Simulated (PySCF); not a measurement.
PySCF job for Si(F)(OH)(NH2)2 (FH₅N₂OSi), SMILES N[Si](F)(O)N, PBE/def2-TZVP. Geometry: B3LYP-D3(BJ)/def2-SVP. The structure was generated by enumeration, and PubChem lists no compound with its InChIKey, so it may never have been made. The values are those of a single conformer.

```python
import numpy as np
from pyscf import gto, scf, dft, lo
from pyscf.data import radii
from pyscf.prop.polarizability import rks as pol

mol = gto.M(
    atom='''
    N    -0.94014327    1.41253693    0.18488606
    Si   -0.00767082    0.00466533    0.01264567
    N     1.63305811    0.38810244    0.30186075
    O    -0.77266768   -1.11553371    0.97115904
    F     0.03819286   -0.67387894   -1.47530901
    H    -0.62494526    2.30774903   -0.16819336
    H    -1.93856482    1.37589427    0.35315430
    H     2.37756229   -0.12999257   -0.15121381
    H     1.93057327    0.80167023    1.17828642
    H    -0.65003221   -2.03593120    0.71220807
    ''',
    basis='def2-TZVP',
    charge=0,
    spin=0,
    max_memory=1600,
    verbose=4,
)
mf = dft.RKS(mol, xc='pbe').density_fit(auxbasis='def2-universal-jkfit')
mf.grids.level = 3
mf.conv_tol = 1e-10
mf.max_cycle = 100
mf.kernel()
mf.analyze()

# [left out here: the lines that compute and print the populations, bond orders and multipoles]
```

Output:

```
PySCF version 2.14.0

[INPUT] verbose = 4
[INPUT] num. atoms = 10
[INPUT] num. electrons = 50
[INPUT] charge = 0
[INPUT] spin (= nelec alpha-beta = 2S) = 0
[INPUT] symmetry False subgroup None
[INPUT] Mole.unit = angstrom
[INPUT] Symbol           X                Y                Z      unit          X                Y                Z       unit  Magmom
[INPUT]  1 N     -0.940143270000   1.412536930000   0.184886060000 AA   -1.776613298153   2.669307938534   0.349384017650 Bohr   0.0
[INPUT]  2 Si    -0.007670820000   0.004665330000   0.012645670000 AA   -0.014495748951   0.008816195981   0.023896852962 Bohr   0.0
[INPUT]  3 N      1.633058110000   0.388102440000   0.301860750000 AA    3.086032573400   0.733407319875   0.570434145256 Bohr   0.0
[INPUT]  4 O     -0.772667680000  -1.115533710000   0.971159040000 AA   -1.460130300503  -2.108053194620   1.835224608996 Bohr   0.0
[INPUT]  5 F      0.038192860000  -0.673878940000  -1.475309010000 AA    0.072174045314  -1.273446637712  -2.787929978003 Bohr   0.0
[INPUT]  6 H     -0.624945260000   2.307749030000  -0.168193360000 AA   -1.180975384245   4.361013630931  -0.317839386370 Bohr   0.0
[INPUT]  7 H     -1.938564820000   1.375894270000   0.353154300000 AA   -3.663356584517   2.600063346658   0.667364906712 Bohr   0.0
[INPUT]  8 H      2.377562290000  -0.129992570000  -0.151213810000 AA    4.492941572194  -0.245650355528  -0.285752687152 Bohr   0.0
[INPUT]  9 H      1.930573270000   0.801670230000   1.178286420000 AA    3.648254743706   1.514937176917   2.226638630094 Bohr   0.0
[INPUT] 10 H     -0.650032210000  -2.035931200000   0.712208070000 AA   -1.228382849046  -3.847352376457   1.345878196005 Bohr   0.0

nuclear repulsion = 262.938691095978
number of shells = 77
number of NR pGTOs = 287
number of NR cGTOs = 191
basis = def2-TZVP
ecp = {}


[settings echo left out]
init E= -577.273180599813
  HOMO = -0.322548899059387  LUMO = -0.0443999817640234  gap/eV = 7.56882
cycle= 1 E= -576.708018603054  delta_E= 0.565  |g|= 1.17  |ddm|= 2.48
  HOMO = -0.0780933674986464  LUMO = 0.0285076109690152  gap/eV = 2.90076
cycle= 2 E= -576.037819993766  delta_E= 0.67  |g|= 2.22  |ddm|= 2.49
  HOMO = -0.218941772727123  LUMO = -0.00894057034446651  gap/eV = 5.71442
cycle= 3 E= -576.945608624431  delta_E= -0.908  |g|= 0.197  |ddm|= 1.96
  HOMO = -0.234598477854124  LUMO = -0.00865035182523644  gap/eV = 6.14836
cycle= 4 E= -576.950402663281  delta_E= -0.00479  |g|= 0.125  |ddm|= 0.186
  HOMO = -0.226745392765964  LUMO = -0.00683063779406134  gap/eV = 5.98419
cycle= 5 E= -576.953163887567  delta_E= -0.00276  |g|= 0.0122  |ddm|= 0.0676
  HOMO = -0.226216975390786  LUMO = -0.00668757656671912  gap/eV = 5.97370
cycle= 6 E= -576.953183982155  delta_E= -2.01e-05  |g|= 0.00597  |ddm|= 0.011
  HOMO = -0.226529689406389  LUMO = -0.00686304931713337  gap/eV = 5.97743
cycle= 7 E= -576.953190145472  delta_E= -6.16e-06  |g|= 0.002  |ddm|= 0.00443
  HOMO = -0.226510894508359  LUMO = -0.00688479797861833  gap/eV = 5.97633
cycle= 8 E= -576.953190774264  delta_E= -6.29e-07  |g|= 0.000606  |ddm|= 0.00148
  HOMO = -0.226511235494704  LUMO = -0.00688249375467925  gap/eV = 5.97640
cycle= 9 E= -576.953190842303  delta_E= -6.8e-08  |g|= 7.84e-05  |ddm|= 0.000484
  HOMO = -0.226507443408928  LUMO = -0.00688271729394076  gap/eV = 5.97629
cycle= 10 E= -576.953190842963  delta_E= -6.6e-10  |g|= 4.79e-05  |ddm|= 6.77e-05
  HOMO = -0.226513709774903  LUMO = -0.00688283725345318  gap/eV = 5.97646
cycle= 11 E= -576.953190843341  delta_E= -3.78e-10  |g|= 2.09e-05  |ddm|= 3.82e-05
  HOMO = -0.226511685536237  LUMO = -0.00688270514518677  gap/eV = 5.97641
cycle= 12 E= -576.953190843431  delta_E= -9e-11  |g|= 2.55e-06  |ddm|= 1.29e-05
  HOMO = -0.226511610958463  LUMO = -0.00688273544738952  gap/eV = 5.97641
Extra cycle  E= -576.953190843428  delta_E= 2.5e-12  |g|= 4.43e-06  |ddm|= 4.65e-06
converged SCF energy = -576.953190843428
**** SCF Summaries ****
Total Energy =                        -576.953190843428388
Nuclear Repulsion Energy =             262.938691095978015
One-electron Energy =                -1320.906469733814674
Two-electron Energy =                  481.014587794408214
Two-electron Coulomb Energy =          536.411977681520284
DFT Exchange-Correlation Energy =      -55.397389887112070
HOMO-LUMO gap [eV] =                     5.976406112670356
**** MO energy ****
MO #1   energy= -65.4389887080144  occ= 2
MO #2   energy= -24.2223956274318  occ= 2
MO #3   energy= -18.744023955675   occ= 2
MO #4   energy= -13.9642871390263  occ= 2
MO #5   energy= -13.9637363575408  occ= 2
MO #6   energy= -5.07666284648784  occ= 2
MO #7   energy= -3.48905986099612  occ= 2
MO #8   energy= -3.48660353182238  occ= 2
MO #9   energy= -3.48589996355129  occ= 2
MO #10  energy= -1.05632741998035  occ= 2
MO #11  energy= -0.908966047003247 occ= 2
MO #12  energy= -0.779219185884517 occ= 2
MO #13  energy= -0.760959554096237 occ= 2
MO #14  energy= -0.504423470943863 occ= 2
MO #15  energy= -0.457155990448788 occ= 2
[...]
pop of  0 N 4px           0.00091
pop of  0 N 4py           0.00122
pop of  0 N 4pz           0.00077
pop of  0 N 3dxy          0.00123
pop of  0 N 3dyz          0.00112
pop of  0 N 3dz^2         0.00250
pop of  0 N 3dxz          0.00059
pop of  0 N 3dx2-y2       0.00117
pop of  0 N 4dxy          0.00022
pop of  0 N 4dyz          0.00018
pop of  0 N 4dz^2         0.00032
pop of  0 N 4dxz          0.00011
pop of  0 N 4dx2-y2       0.00032
pop of  0 N 4f-3          0.00012
pop of  0 N 4f-2          0.00012
pop of  0 N 4f-1          0.00033
pop of  0 N 4f+0          0.00047
pop of  0 N 4f+1          0.00037
pop of  0 N 4f+2          0.00022
pop of  0 N 4f+3          0.00079
pop of  1 Si 1s           1.99998
pop of  1 Si 2s           1.99957
pop of  1 Si 3s           0.77021
pop of  1 Si 4s           0.00740
pop of  1 Si 5s           0.00060
pop of  1 Si 2px          1.99981
pop of  1 Si 2py          1.99981
pop of  1 Si 2pz          1.99980
pop of  1 Si 3px          0.59040
pop of  1 Si 3py          0.56848
pop of  1 Si 3pz          0.52952
pop of  1 Si 4px          0.01001
pop of  1 Si 4py          0.01006
pop of  1 Si 4pz          0.01364
pop of  1 Si 5px          0.00199
pop of  1 Si 5py          0.00208
pop of  1 Si 5pz          0.00202
pop of  1 Si 6px          0.00031
pop of  1 Si 6py          0.00027
pop of  1 Si 6pz          0.00021
pop of  1 Si 3dxy         0.01682
pop of  1 Si 3dyz         0.01838
pop of  1 Si 3dz^2        0.01240
pop of  1 Si 3dxz         0.01515
pop of  1 Si 3dx2-y2      0.01103
pop of  1 Si 4dxy         0.00354
pop of  1 Si 4dyz         0.00388
pop of  1 Si 4dz^2        0.00420
pop of  1 Si 4dxz         0.00253
pop of  1 Si 4dx2-y2      0.00314
pop of  1 Si 4f-3         0.00145
pop of  1 Si 4f-2         0.00101
pop of  1 Si 4f-1         0.00116
pop of  1 Si 4f+0         0.00128
pop of  1 Si 4f+1         0.00101
pop of  1 Si 4f+2         0.00055
pop of  1 Si 4f+3         0.00081
pop of  2 N 1s            1.99989
pop of  2 N 2s            1.32958
pop of  2 N 3s            0.00260
pop of  2 N 4s            0.00229
pop of  2 N 5s            0.00018
pop of  2 N 2px           1.34655
pop of  2 N 2py           1.61135
pop of  2 N 2pz           1.40889
pop of  2 N 3px           0.00202
pop of  2 N 3py           0.01879
pop of  2 N 3pz           0.00869
pop of  2 N 4px           0.00135
pop of  2 N 4py           0.00092
pop of  2 N 4pz           0.00067
pop of  2 N 3dxy          0.00127
pop of  2 N 3dyz          0.00196
pop of  2 N 3dz^2         0.00139
pop of  2 N 3dxz          0.00047
pop of  2 N 3dx2-y2       0.00177
pop of  2 N 4dxy          0.00021
pop of  2 N 4dyz          0.00023
pop of  2 N 4dz^2         0.00012
pop of  2 N 4dxz          0.00023
pop of  2 N 4dx2-y2       0.00033
pop of  2 N 4f-3          0.00043
pop of  2 N 4f-2          0.00038
pop of  2 N 4f-1          0.00040
pop of  2 N 4f+0          0.00027
pop of  2 N 4f+1          0.00024
pop of  2 N 4f+2          0.00026
pop of  2 N 4f+3          0.00031
pop of  3 O 1s            1.99993
pop of  3 O 2s            1.64524
pop of  3 O 3s            0.00387
pop of  3 O 4s            0.00124
pop of  3 O 5s            0.00015
pop of  3 O 2px           1.83686
pop of  3 O 2py           1.41762
pop of  3 O 2pz           1.80891
pop of  3 O 3px           0.00534
pop of  3 O 3py           0.00414
pop of  3 O 3pz           0.00407
pop of  3 O 4px           0.00068
pop of  3 O 4py           0.00079
pop of  3 O 4pz           0.00084
pop of  3 O 3dxy          0.00149
pop of  3 O 3dyz          0.00301
pop of  3 O 3dz^2         0.00241
pop of  3 O 3dxz          0.00330
pop of  3 O 3dx2-y2       0.00208
pop of  3 O 4dxy          0.00021
pop of  3 O 4dyz          0.00032
pop of  3 O 4dz^2         0.00028
pop of  3 O 4dxz          0.00046
pop of  3 O 4dx2-y2       0.00018
pop of  3 O 4f-3          0.00034
pop of  3 O 4f-2          0.00011
pop of  3 O 4f-1          0.00014
pop of  3 O 4f+0          0.00014
pop of  3 O 4f+1          0.00006
pop of  3 O 4f+2          0.00020
pop of  3 O 4f+3          0.00020
pop of  4 F 1s            1.99995
pop of  4 F 2s            1.85400
pop of  4 F 3s            0.00373
pop of  4 F 4s            0.00051
pop of  4 F 5s            0.00009
pop of  4 F 2px           1.92539
pop of  4 F 2py           1.89873
pop of  4 F 2pz           1.81079
pop of  4 F 3px           0.00215
pop of  4 F 3py           0.00217
pop of  4 F 3pz           0.00103
pop of  4 F 4px           0.00013
pop of  4 F 4py           0.00035
pop of  4 F 4pz           0.00108
pop of  4 F 3dxy          0.00031
pop of  4 F 3dyz          0.00253
pop of  4 F 3dz^2         0.00305
pop of  4 F 3dxz          0.00135
pop of  4 F 3dx2-y2       0.00033
pop of  4 F 4dxy          0.00006
pop of  4 F 4dyz          0.00047
pop of  4 F 4dz^2         0.00058
pop of  4 F 4dxz          0.00021
pop of  4 F 4dx2-y2       0.00007
pop of  4 F 4f-3          0.00000
pop of  4 F 4f-2          0.00002
pop of  4 F 4f-1          0.00011
pop of  4 F 4f+0          0.00008
pop of  4 F 4f+1          0.00003
pop of  4 F 4f+2          0.00003
pop of  4 F 4f+3          0.00000
pop of  5 H 1s            0.74079
pop of  5 H 2s            0.00519
pop of  5 H 3s            0.00413
pop of  5 H 2px           0.00022
pop of  5 H 2py           0.00051
pop of  5 H 2pz           0.00145
pop of  6 H 1s            0.73973
pop of  6 H 2s            0.00530
pop of  6 H 3s            0.00416
pop of  6 H 2px           0.00058
pop of  6 H 2py           0.00017
pop of  6 H 2pz           0.00139
pop of  7 H 1s            0.74350
pop of  7 H 2s            0.00516
pop of  7 H 3s            0.00407
pop of  7 H 2px           0.00037
pop of  7 H 2py           0.00125
pop of  7 H 2pz           0.00067
pop of  8 H 1s            0.74376
pop of  8 H 2s            0.00495
pop of  8 H 3s            0.00404
pop of  8 H 2px           0.00018
pop of  8 H 2py           0.00124
pop of  8 H 2pz           0.00086
pop of  9 H 1s            0.63245
pop of  9 H 2s            0.00688
pop of  9 H 3s            0.00609
pop of  9 H 2px           0.00168
pop of  9 H 2py           0.00063
pop of  9 H 2pz           0.00149
 [note: PySCF takes these on meta-Lowdin orbitals]
 ** Mulliken atomic charges  **
charge of    0N =     -0.73463
charge of    1Si =      1.39549
charge of    2N =     -0.74402
charge of    3O =     -0.74461
charge of    4F =     -0.50933
charge of    5H =      0.24770
charge of    6H =      0.24867
charge of    7H =      0.24499
charge of    8H =      0.24497
charge of    9H =      0.35077
Dipole moment(X, Y, Z, Debye):  0.79249,  0.46709,  0.71796
Mulliken charges [-0.5736  0.6933 -0.5755 -0.4843 -0.306   0.2336  0.2354  0.2327  0.2314
  0.313 ] spin [0. 0. 0. 0. 0. 0. 0. 0. 0. 0.]
lowdin charges [-0.2087 -0.288  -0.2259 -0.0981 -0.0033  0.1622  0.1633  0.1608  0.1606
  0.177 ] spin [0. 0. 0. 0. 0. 0. 0. 0. 0. 0.]
meta_lowdin charges [-0.7346  1.3955 -0.744  -0.7446 -0.5093  0.2477  0.2487  0.245   0.245
  0.3508] spin [0. 0. 0. 0. 0. 0. 0. 0. 0. 0.]
IAO charges [-0.8629  1.5727 -0.8698 -0.7892 -0.54    0.2813  0.2823  0.2783  0.2784
  0.3687] spin [0. 0. 0. 0. 0. 0. 0. 0. 0. 0.]
bond order N1-Si2: Mayer 1.209, Wiberg (Lowdin) 1.558
bond order Si2-N3: Mayer 1.196, Wiberg (Lowdin) 1.529
bond order Si2-O4: Mayer 1.236, Wiberg (Lowdin) 1.651
bond order Si2-F5: Mayer 1.106, Wiberg (Lowdin) 1.644
bond order N1-H6: Mayer 0.917, Wiberg (Lowdin) 0.950
bond order N1-H7: Mayer 0.915, Wiberg (Lowdin) 0.948
bond order N3-H8: Mayer 0.916, Wiberg (Lowdin) 0.951
bond order N3-H9: Mayer 0.916, Wiberg (Lowdin) 0.953
bond order Si2-H10: Mayer 0.030, Wiberg (Lowdin) 0.108
bond order O4-H10: Mayer 0.882, Wiberg (Lowdin) 1.020
dipole / D [0.7925 0.4671 0.718 ] traceless quadrupole (Buckingham) / D A [[  4.3827  -3.0229   2.9005]
 [ -3.0229   5.9799  -0.6095]
 [  2.9005  -0.6095 -10.3626]]
ESP charges [-0.9384  1.0253 -0.9873 -0.6638 -0.341   0.3737  0.377   0.3729  0.3837
  0.398 ]
Isotropic polarizability 42.5485916595
Polarizability anisotropy 6.88089938319
 [note: both in bohr^3; PySCF takes this anisotropy from the diagonal elements only, so it depends on the frame and lies slightly below that of the full tensor]
```

Self-consistency was reached.
